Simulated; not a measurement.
The gradient vanishes at this geometry of W(O)F4 (point group Cs).

```xyz
6

W      0.0192     0.0580    -0.0411
O      1.1945    -0.8397     1.2465
F     -1.2548     0.8144    -1.2466
F      0.0114     1.6362     0.8966
F      1.0798    -0.3601    -1.4795
F     -1.0501    -1.3087     0.6241
```
Charge 0, spin multiplicity 3.

Task: Minimum or saddle, according to B3LYP (VWN5)/def2-TZVP with def2 ECPs, unrestricted?

Result: First-order saddle, 66i cm⁻¹. Harmonic wavenumbers (cm⁻¹): 66i, 121, 137, 182, 237, 246, 259, 628, 644, 688, 706, 725. The lowest imaginary mode moves mainly O2, F3, F6. Stepping along it and relaxing lowers the energy by 0.399 eV: the bonds are kept, in a shape that is distorted trigonal bipyramidal, trans F/F (that point against this one: O–W 1.90 against 1.96 Å; F–W 1.84/1.90 against 1.84/1.86/1.91 Å; sorted O–W–F angles differing by up to 61°, perhaps another electronic state), and the point group is then C2v (minimum). At this level the state lies 3.32 eV above the end found at multiplicity 1, a C3v trigonal-bipyramidal local minimum with O axial, not the C4v square pyramid known for gas-phase WOF4. At this point <S²> = 2.01. Spin–orbit coupling is left out, which matters for heavy atoms.
